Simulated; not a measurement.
One change: `CC1[SiH2][SiH2]1` becomes `CC1(F)[SiH2][SiH2]1`.

PBE0-D4/def2-TZVP geometries, multiplicity 1.

```tsv
property	`CC1[SiH2][SiH2]1`
LUMO energy (ωB97M-V/def2-TZVPP) / eV	1.49
HOMO energy (PBE/def2-TZVPP) / eV	-5.63
size of the dipole moment (PBE/def2-TZVPP) / D	0.69
HOMO–LUMO gap (PBE/def2-TZVPP) / eV	4.66
LUMO energy (PBE0/def2-TZVPP) / eV	-0.16
HOMO energy (PBE0/def2-TZVPP) / eV	-6.62
```

(1) Give the same properties after the change, and the shifts. (An estimate is asked.)

Answers

(1) Computed: 
```json
{"property": "LUMO energy (ωB97M-V/def2-TZVPP) / eV", "`CC1(F)[SiH2][SiH2]1`": "1.22", "shift": "-0.27"}
{"property": "HOMO energy (PBE/def2-TZVPP) / eV", "`CC1(F)[SiH2][SiH2]1`": "-5.79", "shift": "-0.16"}
{"property": "size of the dipole moment (PBE/def2-TZVPP) / D", "`CC1(F)[SiH2][SiH2]1`": "1.46", "shift": "0.77"}
{"property": "HOMO–LUMO gap (PBE/def2-TZVPP) / eV", "`CC1(F)[SiH2][SiH2]1`": "4.48", "shift": "-0.18"}
{"property": "LUMO energy (PBE0/def2-TZVPP) / eV", "`CC1(F)[SiH2][SiH2]1`": "-0.44", "shift": "-0.28"}
{"property": "HOMO energy (PBE0/def2-TZVPP) / eV", "`CC1(F)[SiH2][SiH2]1`": "-7.01", "shift": "-0.39"}
```

With PBE0 the HOMO falls by 0.39 eV and the LUMO falls by 0.28 eV, so the gap widens by about 0.11 eV. PBE moves the HOMO by -0.16 eV and ωB97M-V by -0.41 eV. Dipoles are sizes alone; their direction can turn.

Positive LUMOs are unbound, so they and the gaps depend on the basis.

Wall times of runs on species here (12 atoms): PBE0-D4/def2-TZVPP single point (2 runs), 2 to 3.6 s each; wB97M-V/def2-TZVPP single point (2 runs), 6.5 to 11 s each; PBE0-D4/def2-TZVP relaxation (2 runs), 23 to 29 s each. They ran on 4 threads of AMD EPYC 7R43 or Intel Xeon 6975P-C. The hosts were shared with other jobs. The program was a development build.
